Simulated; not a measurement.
Q: Coulomb parameter of the 3d shell of the cobalt ion Co2+ in the model configuration [Ar] 3d5.5 4s1.5, as a second difference U = [E(n + 0.5) + E(n - 0.5) - 2 E(n)] / (0.5)^2 with all orbitals relaxed. "Bare": the charge of the atom changes with n. "Screened": the 4s shell takes up the change at fixed total charge, which measures U(3d,3d) + U(4s,4s) - 2 U(3d,4s). Calculated with a radial shooting solver on a logarithmic mesh with Libxc functionals: Dirac Kohn-Sham, LDA (Slater exchange, Perdew-Wang correlation), spin-unpolarised, spherical densities, finite nucleus; open shells are shared between the two j in proportion to 2j + 1; Fermi nuclear charge, rms radius 3.7875 fm. Estimate both.

A: U(bare) = 18.689 eV, U(screened by 4s) = 4.995 eV.

Run times: 5 timed runs behind this took 0.09 s of wall time each, on one thread (processor not recorded).
